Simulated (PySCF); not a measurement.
Trimethyl phosphate, C3H9O4P.
SMILES with atom numbers: `[CH3:1][O:2][P:3](=[O:4])([O:5][CH3:6])[O:7][CH3:8]` (hydrogens: H9, H10, H11 on C1; H12, H13, H14 on C6; H15, H16, H17 on C8)

Computed, not measured: PBE0-D3(BJ)/def2-SVP geometry optimisation, gas phase in PySCF 2.14.0.

What internal coordinates does the optimisation give?

| bond | length (Å) |
| --- | --- |
| C1–O2, O5–C6, O7–C8 | 1.418 |
| O2–P3, P3–O5, P3–O7 | 1.600 |
| P3=O4 | 1.479 |
| C1–H9 and 8 like bonds | 1.100 |

Bonds in one row agree within 0.01 Å and their mean is given. A selection of angles:
| angle | degrees |
| --- | --- |
| C1–O2–P3 | 119.2 |
| O2–P3–O4 | 116.0 |
| O2–P3–O5 | 102.0 |

Dihedral angles: C1–O2–P3–O4 -42° (synclinal); O2–P3–O5–C6 81° (synclinal); O2–P3–O7–C8 -170° (antiperiplanar). The mirror-image conformer, all signs reversed, is as good.

All 3 C–O bonds measure 1.418 Å. P3 (phosphoryl phosphorus) is distorted tetrahedral (angles from 101.9° to 116.4°). Of the pairs four or more bonds apart, O4···H10 is among the closest relative to their van der Waals radii: 2.64 Å, 97 % of the sum of Bondi's values. The O–P distances run from 1.479 Å (P3=O4, drawn double) to 1.601 Å (O2–P3, drawn single), a spread of 0.122 Å.

Point group: near C3, missed by 0.09 Å at most; the miss may be what the optimiser left on a soft mode. Not checked by PBE0-D3(BJ)/def2-SVP frequencies. One conformer, not necessarily the lowest.

Time and hardware: the PBE0-D3(BJ)/def2-SVP geometry optimisation behind this (17 atoms in its input) took 1.7 min of wall time on one thread of Arm Neoverse V1, with a peak memory of 0.65 GiB. The host was shared with other jobs, which can slow a run.
